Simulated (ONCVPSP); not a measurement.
LDA (Perdew-Zunger) ONCV dataset for Al (Z = 13), scalar-relativistic all-electron reference.

```
Element                 : aluminium (Al)
Generator               : ONCVPSP 4.0.1
Type                    : optimised norm-conserving Vanderbilt (ONCV)
Functional              : LDA (Perdew-Zunger)
Relativity              : scalar-relativistic
Frozen core             : [Ne]
Valence charge          : 3
Reference configuration : 3s1 3p2
Partial waves           : 3s: rc 1.90 bohr, ncon 3, nbas 7, qcut 3.3 1/bohr, 2 projectors, debl 1.6 Ha; 3p: rc 1.85 bohr, ncon 3, nbas 6, qcut 4.6 1/bohr, 2 projectors, debl 1.5 Ha; d scattering state at 0.36 Ha: rc 1.95 bohr, ncon 4, nbas 8, qcut 5.2 1/bohr, 1 projector
Local potential         : polynomial inside 1.80 bohr (lpopt 1, dvloc0 0 Ha)
Core correction         : Teter function, fcfact 5.5, rcfact 1.5
```

All-electron outer shells of the reference configuration (LDA (Perdew-Zunger), scalar-relativistic, ld1.x):

| shell | level (eV) | outermost node (bohr) | outermost maximum (bohr) |
| --- | --- | --- | --- |
| 2s | -109.28 | 0.17 | 0.50 |
| 2p | -71.48 | – | 0.43 |
| 3s | -8.67 | 0.80 | 2.03 |
| 3p | -3.41 | 0.81 | 2.55 |

Results:

```json
{
 "Cutoffs needed": "5.5 Ha and 29 Ha (the cutoffs (Ha) at which the residual kinetic energy of the hardest occupied pseudo-wave falls to 1 and 0.1 mHa per electron) The cutoffs count occupied waves only; projector 2 of the p channel, the hardest unoccupied one, needs 38 Ha at the loose tolerance.",
 "Ghost test": "no bound ghost flagged; no localised positive-energy state flagged",
 "Largest excitation error": "-32 meV (all-electron minus pseudo) for 3s1 3p0, out of 4 test configurations",
 "rms error of d²Exc/dni dnj": "4.61 mHa without and 1.56 mHa with the model core"
}
```

Generation and tests took about 5.1 s on one core of a shared server CPU.
